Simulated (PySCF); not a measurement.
PySCF input:

```python
from pyscf import gto, scf, dft

mol = gto.M(
    atom='''
    Ga   -0.07291982    0.12343991    0.28867848
    F    -1.37584435   -1.01626928   -0.32617332
    F     0.13343100    1.42660418   -0.98951333
    F     1.49358161   -0.83551680    0.32134966
    ''',
    basis='def2-tzvpd',
    charge=-1,
    spin=1,
    verbose=4,
)

mf = dft.UKS(mol, xc='m062x').density_fit(auxbasis='def2-universal-jkfit')
mf.grids.level = 4
mf.conv_tol = 1e-9
mf.max_cycle = 100
mf.max_memory = 1500
mf.kernel()
if not mf.converged:
    mf = mf.newton()
    mf.kernel(mf.make_rdm1())
for _ in range(2):
    mo, _, stable, _ = mf.stability(return_status=True)
    if stable:
        break
    mf.kernel(mf.make_rdm1(mo, mf.mo_occ))
mf.analyze()
```

Q: Predict the final energy.

A: -2224.61387 Eh (M06-2X/def2-TZVPD).
